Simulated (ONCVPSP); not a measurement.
**How hard is this thulium ONCV potential?**

Tm, optimised norm-conserving Vanderbilt (ONCV), made with ONCVPSP 4.0.1 (LDA (Perdew-Wang 92), scalar-relativistic). Core [Kr] 4d10 4f12, reference 5s2 5p6 5d1 6s1.5 6p0.5. Waves: 5s+6s: rc 2.25 bohr, ncon 4, nbas 7, qcut 4.8 1/bohr, 2 projectors; 5p+6p: rc 2.20 bohr, ncon 3, nbas 7, qcut 6.6 1/bohr, 2 projectors; 5d: rc 2.00 bohr, ncon 4, nbas 7, qcut 5 1/bohr, local. Local part: the d channel. Core correction: none.

Question: For each optimised wave give the share of its norm inside rc, the residual kinetic energy above qcut (Ha) and the cutoffs (Ha) for errors of 10, 1, 0.1 and 0.01 mHa per electron.

Answer:

```csv
wave,norm inside rc,residual KE,10 mHa,1 mHa,0.1 mHa,0.01 mHa
5s,0.982,1.5e-05,3.6,5.4,9.4,14.1
6s,0.108,6.2e-05,3.0,7.2,11.0,28.1
5p,0.920,6.3e-08,6.7,8.6,10.5,14.9
6p,0.029,1.9e-08,4.3,6.5,8.5,13.3
5d,0.339,9.4e-05,7.2,10.1,12.5,29.0
```

The occupied waves need 10 Ha and 12 Ha for 1 and 0.1 mHa. Its largest configuration-test error is -751 meV.

Time and hardware: the ONCVPSP run behind this took 4.9 s on one thread (processor not recorded).
